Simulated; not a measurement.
Neutral mendelevium, 101 electrons, occupied as [Rn] 5f13 7s2. Calculated with a radial shooting solver on a logarithmic mesh with Libxc functionals: Dirac Kohn-Sham, BLYP, spin-unpolarised, spherical densities, point nucleus; open shells fill j = l - 1/2 first. Some entries of the table are withheld. Estimate them.

orbital,occ.,eigenvalue (eV),<1/r> (bohr^-1),<r> (bohr)
1s1/2,2,-146253.0,148.2,0.01177
2s1/2,2,-28331.70,38.28,0.04852
2p1/2,2,-27379.14,38.06,0.03875
2p3/2,4,-21207.57,25.42,0.05031
3s1/2,2,-7353.171,(1),0.1271
3p1/2,2,-6924.106,13.57,0.1188
3p3/2,4,-5467.285,10.21,0.1394
3d3/2,4,-4821.625,10.11,(2)
3d5/2,6,-4544.616,9.509,(3)
4s1/2,2,-1968.156,(4),0.2741
4p1/2,2,-1770.462,5.743,0.2712
4p3/2,4,-1373.193,4.592,0.3104
4d3/2,4,-1069.676,4.421,0.3037
4d5/2,6,-999.7508,4.208,0.3149
4f5/2,6,-599.7111,3.973,0.2971
4f7/2,8,-580.1712,3.893,0.3024
5s1/2,2,(5),2.667,0.5558
5p1/2,2,-370.8062,2.549,0.5723
5p3/2,4,-266.9279,2.105,0.6546
5d3/2,4,-149.5842,1.886,0.7141
5d5/2,6,-134.3278,1.799,0.7422
6s1/2,2,-61.3877,1.100,1.230
6p1/2,2,-37.2299,(6),1.376
6p3/2,4,-21.7096,(7),1.680
5f5/2,6,-6.1372,1.264,1.073
7s1/2,2,-4.0349,0.3308,3.793
5f7/2,7,-4.0032,1.216,1.124

Answer. 
(1) 3s1/2 <1/r> (bohr^-1): 13.71
(2) 3d3/2 <r> (bohr): 0.1196
(3) 3d5/2 <r> (bohr): 0.1255
(4) 4s1/2 <1/r> (bohr^-1): 5.869
(5) 5s1/2 eigenvalue (eV): -452.5119
(6) 6p1/2 <1/r> (bohr^-1): 0.9706
(7) 6p3/2 <1/r> (bohr^-1): 0.7692

The run behind this took 0.2 s of wall time on one thread of Intel Xeon 6975P-C. The host was shared, so the time is rough.
